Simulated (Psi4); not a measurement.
The Psi4 input:
```
memory 2 GB

molecule {
0 2
O    -1.82573338   -0.64971205    0.89879988
C    -0.77375909   -0.31313800    0.37082882
C     0.47307306   -0.99544363    0.42351030
C     1.51669687   -0.29946568   -0.34396356
C     0.93352357    1.09690470   -0.61562325
C    -0.58130129    0.92105097   -0.50503971
H     0.62167536   -1.93475276    0.92596102
H     2.47468566   -0.27317861    0.18213016
H     1.70193143   -0.83356765   -1.28581745
H     1.28222283    1.78856572    0.15238514
H     1.23813668    1.48806895   -1.58492652
H    -1.03318178    0.71800635   -1.47861491
H    -1.08900190    1.78510426   -0.07979190
}

set {
  basis sto-3g
  reference uhf
}

energy('ccsd(t)')
print_variables()
```

Q: Give the MP2 correlation energy at the level Psi4 with CCSD(T)/STO-3G.

A: -0.2618 Eh

Q: What is the computed coupled-cluster correlation energy (without the perturbative part) (CCSD(T)/STO-3G)?

A: -0.3561 Eh

Q: What number of basis functions does CCSD(T)/STO-3G give?

A: 37

These values belong to the state on which the SCF converged, which isn't shown to be the lowest. Its UHF reference is strongly spin-contaminated (⟨S²⟩ = 1.04, well above the value of a pure doublet), and both correlation energies rest on it.
